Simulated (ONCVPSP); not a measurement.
Cutoff test, polonium (Po), ONCV

* Element: Po
* Generator: ONCVPSP 4.0.1
* Type: optimised norm-conserving Vanderbilt (ONCV)
* Functional: PBE
* Relativity: scalar-relativistic
* Frozen core: [Xe] 4f14
* Valence charge: 16
* Reference configuration: 5d10 6s1.5 6p4.5
* Partial waves: 6s: rc 1.75 bohr, ncon 5, nbas 8, qcut 4.1 1/bohr, 1 projector; 6p: rc 2.10 bohr, ncon 4, nbas 8, qcut 3.2 1/bohr, 1 projector; 5d: rc 1.70 bohr, ncon 3, nbas 7, qcut 7.7 1/bohr, 1 projector; f scattering state at 0.43 Ha: rc 2.00 bohr, ncon 4, nbas 7, qcut 5.4 1/bohr, 2 projectors, debl 3.7 Ha
* Local potential: polynomial inside 1.55 bohr (lpopt 4, dvloc0 0 Ha)
* Core correction: Teter function, fcfact 3.75, rcfact 1.65

For each optimised wave give the share of its norm inside rc, the residual kinetic energy above qcut (Ha) and the cutoffs (Ha) for errors of 10, 1, 0.1 and 0.01 mHa per electron.

```tsv
wave	norm inside rc	residual KE	10 mHa	1 mHa	0.1 mHa	0.01 mHa
6s	0.354	6.4e-03	5.9	45.8	55.5	62.8
6p	0.268	3.1e-03	3.2	9.0	36.5	45.1
5d	0.884	2.2e-05	20.3	24.4	27.5	42.7
f projector 1	0.121	1.3e-03	10.5	15.2	43.1	51.5
f projector 2	0.228	1.6e-01	33.3	60.6	68.3	85.5
```

The occupied waves need 46 Ha and 56 Ha for 1 and 0.1 mHa. Note: ghosts flagged at negative energy: s at -26.0 eV; GHOST(+) flagged for p at 20.6 eV. A true bound ghost makes a file unfit for plane-wave use.

Cost: the ONCVPSP run behind this took 7 s of wall time on one thread (processor not recorded).
